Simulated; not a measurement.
Program: an electronic-structure code. Geometries: PBE0-D4/def2-TZVP. ΔE: electronic, gas phase. CCSD(T)/CBS adds triple-zeta CCSD(T) − MP2 to the extrapolated MP2 energy (def2 sets, frozen cores). This one scheme is used for every species. Functionals use def2-TZVPP. Each species was taken in one conformer, which may not be the lowest.

Reaction (ligand exchange at the Si–S bond): `C[SiH](F)S[SiH](O)O` + `BO` → `BO[SiH](C)F` + `O[SiH](O)S`

CCSD(T)/CBS gives -0.25 eV.

(1) Another level gave -0.12 eV. Which?
A. r2SCAN/def2-TZVPP
B. PBE0-D4/def2-TZVPP
C. HF/def2-TZVPP
D. CCSD/def2-TZVPP

Largest T1 diagnostic among the species: 0.014.

Results:

(1) B. PBE0-D4 -0.12, r2SCAN -0.21, CCSD/def2-TZVPP -0.33, HF/def2-TZVPP -0.56 eV.

From PBE to PBE0 (25 % exact exchange), in def2-TZVPP and without D4, ΔE moves by −0.06 eV. In def2-TZVPP, CCSD(T) changes the Hartree–Fock value by +0.28 eV (the triples alone add +0.06 eV) and MP2 changes it by +0.33 eV. The D4 term adds +0.11 eV with B3LYP and +0.06 eV with PBE0; it sums over pairs of atoms, weighted by their polarisabilities, and B3LYP, whose exchange is more repulsive, gets the larger term.

B3LYP here is the variant with VWN-RPA as its local correlation; programs differ in this.

CCSD(T)/CBS has its own doubt, a few kJ/mol and more with outer-core shells, so smaller differences from it don't rank the levels.

Wall times of runs on species here (5 to 14 atoms): PBE0-D4/def2-TZVPP single point (4 runs), 0.65 to 6 s each on 2 to 4 threads, plus one NVIDIA H100 GPU for one of the runs; PBE0-D4/def2-TZVP vibrational analysis (2 runs), 13 s to 1.8 min each on 2 threads. They ran on various AMD EPYC and Arm Neoverse processors (where recorded). Some hosts and some GPUs were shared, and the program was a development build.
